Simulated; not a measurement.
Minus the highest occupied eigenvalue as an estimate of the ionisation energy, Pu40+ to Pu59+. The LB94 potential has the -1/r tail that LDA and GGA lack but no energy functional. All-electron calculation, non-relativistic Kohn-Sham, LB94 model potential, spin-polarised, spherical densities, point nucleus; open shells are filled with parallel spins first (spin-orbit coupling, left out, can overturn this in heavy ions); relativity is left out, which matters for an element this heavy. Program: a radial shooting solver on a logarithmic mesh with Libxc functionals.

species      configuration     HOMO  -e(HOMO) (eV)  <r> (bohr)  IE, NIST (eV)    kind
Pu40+        [Kr] 4d10 4f8  4f down         1867.4       0.304           1820  theory
Pu41+        [Kr] 4d10 4f7    4f up         1952.6       0.301           1890  theory
Pu42+        [Kr] 4d10 4f6    4f up         2026.2       0.298           1990  theory
Pu43+        [Kr] 4d10 4f5    4f up         2100.8       0.296           2070  theory
Pu44+        [Kr] 4d10 4f4    4f up         2176.4       0.293           2150  theory
Pu45+        [Kr] 4d10 4f3    4f up         2252.8       0.291           2230  theory
Pu46+        [Kr] 4d10 4f2    4f up         2330.2       0.288           2310  theory
Pu47+        [Kr] 4d10 4f1    4f up         2408.5       0.286           2390  theory
Pu48+            [Kr] 4d10       4d         2780.2       0.313           2774  theory
Pu49+             [Kr] 4d9  4d down         2852.7       0.311           2844  theory
Pu50+             [Kr] 4d8  4d down         2925.6       0.309           2918  theory
Pu51+             [Kr] 4d7  4d down         2999.2       0.308           2997  theory
Pu52+             [Kr] 4d6  4d down         3073.2       0.306           3072  theory
Pu53+             [Kr] 4d5    4d up         3159.1       0.305           3146  theory
Pu54+             [Kr] 4d4    4d up         3234.6       0.303           3290  theory
Pu55+             [Kr] 4d3    4d up         3310.6       0.301           3366  theory
Pu56+             [Kr] 4d2    4d up         3387.2       0.300           3449  theory
Pu57+             [Kr] 4d1    4d up         3464.3       0.298           3527  theory
Pu58+                 [Kr]       4p         3756.5       0.311           3836  theory
Pu59+    [Ar] 3d10 4s2 4p5  4p down         3831.1       0.310           3911  theory

Reference values: NIST Atomic Spectra Database (exp. = measured, semi-emp. = semi-empirical, theory = theoretical value adopted there). Relativity is left out here, which matters for elements this heavy. Open shells are spherical and high-spin; term and fine-structure splittings are not resolved.

Timing: 20 timed runs behind this took 0.26 to 0.34 s of wall time each (median 0.29 s), on one thread (processor not recorded).
